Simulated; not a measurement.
Input:

Input:
```yaml
crystal:
  periodic: [false, false, false]
  atoms:
    - {symbol: Si, position_ang: [-0.59362054, -0.38978868, 0.13906678]}
    - {symbol: O, position_ang: [-1.38242956, -0.10565037, 1.43834126]}
    - {symbol: Cl, position_ang: [-0.37002785, 1.32411421, -1.21525879]}
    - {symbol: Cl, position_ang: [1.50944691, -0.95339394, 0.42386673]}
basis:
  gaussian:
    orbitals: def2-TZVPD
hamiltonian:
  xc: {name: wB97M-V}
total_charge: -1
magnetization: {spin_polarized: true, initial_magnetization: 1}
output: {forces: true}
```

Task: Which total energy does the run end on?

Result: -1285.28602 Eh (wB97M-V/def2-TZVPD). The basis has 175 functions.
